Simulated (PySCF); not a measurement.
Someone proposes this structure and relaxes it. Al2F4, start arrangement: direct bond, ends staggered.

```xyz
6

Al     0.0000     0.0000    -1.2100
Al     0.0000     0.0000     1.2100
F      1.5415     0.0000    -2.1000
F     -1.5415     0.0000    -2.1000
F      0.0000     1.5415     2.1000
F      0.0000    -1.5415     2.1000
```
Charge 0, spin multiplicity 1.

### Question
Where does a relaxation with PBE-D3(BJ)/def2-SVP, restricted, density fitting in PySCF take it?

### Answer
After 8 energy evaluations the energy has fallen by 14.3 kcal/mol and the network of the start is kept, and the end is three-dimensional, 5 bonds (2 Al with 3 neighbours, 4 F with 1 neighbour), SMILES [F][Al]([F])[Al]([F])[F]. The end point (D2d): minimum.

Final geometry:
Bond lengths (Å): Al1–Al2 2.526, Al1–F3 1.673, Al1–F4 1.673, Al2–F5 1.673, Al2–F6 1.673; angles (°): Al2–Al1–F3 120.8, Al2–Al1–F4 120.8, F3–Al1–F4 118.4, Al1–Al2–F5 120.8, Al1–Al2–F6 120.8, F5–Al2–F6 118.4.

Bonds are judged by distance (1.2 times the sum of covalent radii, 1.32 for bridging hydrogen, 1.5 where pieces are held stiffly; atoms across a flat four-ring of two O, N, S or halogen bridges, and doubly bridged s-block atoms, are not joined).
